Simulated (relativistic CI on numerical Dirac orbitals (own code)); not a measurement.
These numbers are calculated, not measured: Dirac-Coulomb-Breit CI, KLI orbitals optimised for each configuration, model QED (radiative potential, 1s self-energy scaled to tabulated hydrogen-like ionisation energies up to Z = 110 and extrapolated), unscaled Slater integrals (own radial code, finite nucleus).

The strongest absorption lines from the ground level of an ion, among the configurations computed and to levels below about 1090 eV (vacuum wavelength in Å, gf): 23.028 (0.094), 25.428 (1.1), 31.169 (2.1), 38.822 (9.4), 48.033 (1), 54.747 (0.0013).

Task: Which ion is it?
A. Mc37+
B. Og38+
C. Og40+
D. Cn34+

Result: C. Og40+ has 78 electrons and the ground level 5s2 5p6 5d10 1S_0; the strongest line goes to 5s2 5p6 5d9 5f 1P°_1. The pattern of lines fixes the number of electrons, and along that sequence the line energies rise steadily with the charge (about as its square where n changes within one kind of shell, about linearly where n is kept but much faster in heavy ions where fine structure, which grows about as Z⁴, sets the gap, and irregularly where shells cross), which fixes Z. Configurations outside the model, such as inner-shell arrays, can give stronger lines. At this charge energies of transitions that change n are usually good to better than 1 %, and those within a shell (Δn = 0) to a few per cent.

LS names give the leading component of a level, which can be under half, so a name can repeat, a term be missing and a line seem to break the LS rules.

Run time: the run behind this took 0.66 s of wall time on one thread of Intel Xeon Platinum 8488C (Sapphire Rapids). The host was shared, so the time is rough.
